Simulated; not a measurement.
Sg VI, configuration [Rn] 5f14 6d1.

All-electron calculation, Dirac Kohn-Sham, Slater X-alpha with alpha = 0.795, spin-unpolarised, spherical densities, point nucleus; open shells fill j = l - 1/2 first. Program: a radial shooting solver on a logarithmic mesh with Libxc functionals.

Energy parts (eV):
total: -1113141.87
kinetic: 1522483.66
electron-nucleus: -3015156.37
Hartree: 398962.17
exchange: -19431.32

Orbitals (lengths in bohr, moments of r in powers of bohr; r(max) is where P^2 peaks; r(90%) holds 90 % of the orbital's charge):
orbital  occ.  eigenvalue (eV)  r(90%)    r(max)      <r>       <r^4>  small-component weight
1s1/2       2        -166148.3  0.0204  0.006025  0.01081   8.672e-08                1.81e-01
2s1/2       2        -32961.48  0.0715   0.03826  0.04448  0.00001082                4.40e-02
2p1/2       2        -31908.41  0.0609   0.02589  0.03515   5.881e-06                4.41e-02
2p3/2       4        -23889.94  0.0774   0.03690  0.04753  0.00001503                3.46e-02
3s1/2       2        -8733.947   0.174    0.1094   0.1171   0.0003870                1.54e-02
3p1/2       2        -8259.859   0.166    0.1002   0.1090   0.0003192                1.53e-02
3p3/2       4        -6342.859   0.197    0.1217   0.1311   0.0006288                1.25e-02
3d3/2       4        -5646.761   0.174   0.09239   0.1120   0.0003826                1.24e-02
3d5/2       6        -5298.063   0.182   0.09778   0.1182   0.0004575                1.18e-02
4s1/2       2        -2453.355   0.361    0.2422   0.2517    0.007373                5.89e-03
4p1/2       2        -2232.077   0.360    0.2371   0.2482    0.007250                5.78e-03
4p3/2       4        -1697.064   0.417    0.2770   0.2893     0.01308                4.68e-03
4d3/2       4        -1363.867   0.416    0.2630   0.2813     0.01266                4.46e-03
4d5/2       6        -1272.858   0.431    0.2736   0.2926     0.01468                4.22e-03
4f5/2       6        -833.3983   0.417    0.2254   0.2728     0.01265                3.88e-03
4f7/2       8        -807.1907   0.424    0.2299   0.2781     0.01355                3.78e-03
5s1/2       2        -638.8971   0.710    0.4863   0.5038      0.1125                2.15e-03
5p1/2       2        -544.4676   0.732    0.4938   0.5158      0.1267                2.03e-03
5p3/2       4        -397.7012   0.851    0.5711   0.5999      0.2315                1.60e-03
5d3/2       4        -263.4975   0.932    0.5962   0.6440      0.3285                1.36e-03
5d5/2       6        -242.2036   0.971    0.6193   0.6710      0.3877                1.27e-03
6s1/2       2        -147.3194    1.51    0.9926    1.068       2.276                5.74e-04
6p1/2       2        -116.4252    1.65     1.057    1.158       3.229                4.85e-04
6p3/2       4         -89.4023    1.97     1.256    1.381       6.497                3.42e-04
5f5/2       6         -88.7853    1.28    0.6929   0.8359       1.196                8.24e-04
5f7/2       8         -84.9405    1.32    0.7072   0.8573       1.333                7.88e-04
6d3/2       1         -54.3787    2.52     1.529    1.738       17.14                2.10e-04
6d5/2       0         -51.8884    2.62     1.599    1.812       20.14                1.93e-04

The highest occupied level is 6d3/2 at -54.379 eV. The density falls to 0.001 e/bohr^3 at r = 3.04 bohr.

The run behind this took 0.21 s of wall time on one thread (processor not recorded).
